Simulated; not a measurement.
`FB[O][GeH3]` + `N[CH2][SnH3]` → `FBN[CH2][SnH3]` + `[OH][GeH3]`  (ligand exchange at a B–O bond)

Isolated molecules relaxed with PBE0-D4/def2-TZVP; ΔE leaves out vibrations. CCSD(T)/CBS adds triple-zeta CCSD(T) − MP2 to the extrapolated MP2 energy (def2 sets, frozen cores). DFT in def2-TZVPP. Elements past krypton have def2 core potentials. For Ge, Sn outer-core shells are correlated without core-valence functions, which leaves a few kJ/mol of doubt a bond. Scalar relativity is left out up to krypton. One conformer a species, not always the lowest.

```
         species  r2SCAN energy (Eh)
   `FB[O][GeH3]`         -2279.42591
  `N[CH2][SnH3]`          -311.38640
`FBN[CH2][SnH3]`          -436.18117
    `[OH][GeH3]`         -2154.62656
```

(1) Work out ΔE.

(2) What do rigid-rotor, harmonic-oscillator terms from PBE0-D4/def2-TZVP frequencies (298.15 K, 1 bar) make of the CCSD(T)/CBS value? (An estimate is asked.)

Largest T1 diagnostic among the species: 0.013.

Answers

(1) ΔE = (-436.18117) + (-2154.62656) − (-2279.42591) − (-311.38640) = 0.00458 Eh = +12.0 kJ/mol. CCSD(T)/CBS gives +13.7 kJ/mol.

(2) Computed: ΔZPE = -0.6 kJ/mol, ΔH = +12.8 kJ/mol, ΔS = -5 J/(mol·K), ΔG = +14.3 kJ/mol. Modes under 50 cm⁻¹ make the entropy rough.

Leaving LDA and LC-ωPBE aside and taking each functional with its dispersion term where it has one, the values, not all of them listed here, spread over 10.3 kJ/mol, from revPBE-D4 to BHLYP-D4. LDA lies −4.4 kJ/mol from PBE without D4. At CCSD(T), def2-SVP lies +5.0 kJ/mol from the extrapolated value and def2-TZVPP +2.3 kJ/mol. In def2-TZVPP, CCSD(T) changes the Hartree–Fock value by −10.8 kJ/mol (the triples alone add −1.4 kJ/mol) and MP2 changes it by −12.4 kJ/mol.

Wall-clock times of runs on species here (6 to 12 atoms): revPBE-D4/def2-TZVPP single point (4 runs), 0.35 to 2.5 s each; BHLYP-D4/def2-TZVPP single point (4 runs), 0.45 to 3.8 s each; CCSD(T)/def2-SVP single point (4 runs), 0.45 to 14 s each; PBE0-D4/def2-TZVP vibrational analysis (4 runs), 11 s to 3.5 min each. They ran on 2 to 4 threads of Arm Neoverse V2 or Intel Xeon 6975P-C (where recorded). Some hosts were shared, and the program was a development build.
